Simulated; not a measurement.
A geometry optimisation was started from the structure below. Ga2H4O2 (intended: SMILES [OH][GaH][O][GaH2]), torsions set: O1-Ga2-O3-Ga4 = 0 deg, H5-O1-Ga2-O3 = -60 deg, Ga2-O3-Ga4-H7 = 0 deg.

```xyz
8

O     -1.4287    -0.8636     0.7562
Ga     0.5136    -1.0734     1.1850
O      1.5310     0.3677     0.1674
Ga     0.4816     1.3610    -0.7693
H     -1.6621     0.0550     1.0627
H      0.9550    -2.5470     0.6565
H     -1.1739     1.0101    -0.7104
H      0.7835     1.6902    -2.3480
```
Charge 0, spin multiplicity 1.

Method: PBE0/def2-TZVP, restricted as run.

After 16 energy evaluations the energy has fallen by 60.8 kcal/mol and the intended bonds are there. The end point (Cs): minimum. The set torsions now read 0, 0, 0°.

Final geometry:
```xyz
8

O     -1.2879    -1.0416     1.3662
Ga     0.3901    -1.2681     0.7957
O      1.0237    -0.0943    -0.3819
Ga     0.3080     1.3377    -1.1593
H     -1.7285    -0.2808     0.9800
H      1.2354    -2.4474     1.3242
H     -1.1733     1.6906    -0.7718
H      1.2325     2.1038    -2.1530
```

Another start of this set ends 0.18 kcal/mol lower at this level (same bonds; that end against this one: another conformation, Ga–O–Ga–O torsions 180° against 0°; Cs). Bonds are judged by distance (1.2 times the sum of covalent radii, 1.32 for bridging hydrogen, 1.5 where pieces are held stiffly; atoms across a flat four-ring of two O, N, S or halogen bridges, and doubly bridged s-block atoms, are not joined).
